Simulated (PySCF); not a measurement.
# Ionisation energy of Es⁺ by level of theory

Es⁺ [Rn] 5f11 7s1 (high-spin determinant) → Es²⁺ [Rn] 5f11 (high-spin determinant), as a difference of total energies. All numbers are calculated (PySCF 2.14, scalar relativity by spin-free X2C-1e, in cc-pwCVTZ-X2C). Correlated levels: valence: [Xe] 4f14 5d10 frozen; valence and next inner shell: [Kr] 4d10 4f14 frozen. The calculations carry no spin-orbit coupling.

```
                                method  ionisation energy (eV)
                                   UHF                  11.380
                         MP2 (valence)                  12.545
                     SCS-MP2 (valence)                  12.276
    MP2 (valence and next inner shell)                  12.617
SCS-MP2 (valence and next inner shell)                  12.341
```

**Question.** How much does correlation contribute at MP2 (valence and next inner shell)?

**Answer.** 12.617 − (11.380) = 1.237 eV, measured against UHF.

The reference lies between the lowest fine-structure levels, while these numbers refer to the centres of the terms.

One determinant can mix LS terms or lose the atom's symmetry, so its energy needn't be that of a pure term.

For comparison: 12.2 ± 0.4 eV (semi-empirical (NIST evaluation); NIST Atomic Spectra Database, ionization energies).
